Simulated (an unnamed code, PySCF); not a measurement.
Energy difference R1 → P1, each structure at its B3LYP-D3(BJ)/def2-TZVP stationary point, reached from a drawn start; harmonic modes at that level show minima.
R1, C4F6 (SMILES FC(F)=C(F)C(F)=C(F)F) (charge 0, multiplicity 1):
```xyz
10

F      1.584     0.156     1.370
C      0.673     1.046     1.042
F      0.674     2.073     1.858
C     -0.164     0.909     0.018
F     -1.027     1.916    -0.240
C     -0.235    -0.235    -0.862
F     -0.120     0.019    -2.184
C     -0.406    -1.496    -0.478
F     -0.409    -2.520    -1.297
F     -0.570    -1.868     0.773
```
P1, C4F6 (SMILES FC1=C(F)C(F)(F)C1(F)F) (charge 0, multiplicity 1):
```xyz
10

F     -1.672    -1.792     0.046
C     -0.721    -0.892     0.081
C      0.478    -0.809     0.663
F      1.187    -1.594     1.434
C      0.781     0.558     0.121
F      1.822     0.652    -0.732
F      0.907     1.551     1.026
C     -0.635     0.461    -0.566
F     -0.616     0.483    -1.915
F     -1.531     1.383    -0.158
```

P less R. No zero-point or thermal terms. One arrangement of each flexible species, with no search for the lowest.

The values were computed with the unnamed code (Gaussian orbitals); PySCF for the D3/D4 terms. Each number belongs to the level named beside it.

**Question.** One of these levels gives -540.0 meV for the reaction energy. Which?
A. HF/cc-pVTZ
B. PBE-D3(BJ)/def2-TZVPP
C. BLYP-D4/def2-TZVPP
D. BHLYP-D3(BJ)/def2-TZVPP

**Answer.** A, HF/cc-pVTZ. The others give -375.8 (PBE-D3(BJ)/def2-TZVPP), -154.0 (BLYP-D4/def2-TZVPP), -430.6 (BHLYP-D3(BJ)/def2-TZVPP)

The unnamed code is a first-principles code.
